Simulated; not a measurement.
An input meant for SiI₂ (charge 0, singlet).

```yaml
crystal:
  periodic: [false, false, false]
  atoms:
    - {symbol: Si, position_ang: [0.003071, -0.004847, -0.617007]}
    - {symbol: I, position_ang: [1.361793, -0.013925, 0.314465]}
    - {symbol: I, position_ang: [-1.365376, 0.018773, 0.352966]}
basis:
  gaussian: {orbitals: STO-3G}
hamiltonian: {xc: {name: RPBE}, dispersion: d3bjatm}
scf: {omitted_lower_state_checks: [starts]}
output: {forces: true}
```

```sh
$ dft run in.yaml --threads 4 --pin off --events-out ev --progress --plain --max-ram 3916MiB
```

Shortened log:

```
Functional definition: RPBE
672 factors; integrals over basis functions are off by at most 1.5e-5 eV
mean field evaluation 1: about -380690.5887 eV, gradient 1.4e1 eV
mean field evaluation 2: about -380690.8711 eV, gradient 1.1e1 eV
mean field evaluation 4: about -380691.3413 eV, gradient 3.0e-2 eV
mean field evaluation 8: about -380691.3459 eV, gradient 4.4e-3 eV
mean field -380691.34593416 eV, -13990.1489212182 hartree, gradient 2.9e-5 eV, S^2 0.000000; 0 other end points of the search recorded, 0 dependent functions left out
reference -380691.34594862 eV, -13990.1489217496 hartree; 60, 60 occupied and 3, 3 virtual orbitals, 672 factors
Total energy: -380693.42372870 eV, -13990.2252787592 hartree
Atom 0 at     0.003071    -0.004847    -0.617007 Å, force    -5.165176    -0.410734   -62.225428 eV/Å
Atom 1 at     1.361793    -0.013925     0.314465 Å, force    56.123362    -0.422068    32.268431 eV/Å
Atom 2 at    -1.365376     0.018773     0.352966 Å, force   -50.958187     0.832803    29.956996 eV/Å
Dipole moment:     0.019805     0.002620     0.376360 e Å
Checks for a lower state left out: starts
```

Q: Something in this input is off. What?

A: The geometry is squeezed to about two thirds of its size. The run converged. The result belongs to that input, not to the species as meant.

Cost: the run behind this (3 atoms in its input) took 0.65 s on 4 threads of Arm Neoverse V2. The host was shared, and the program was a development build.
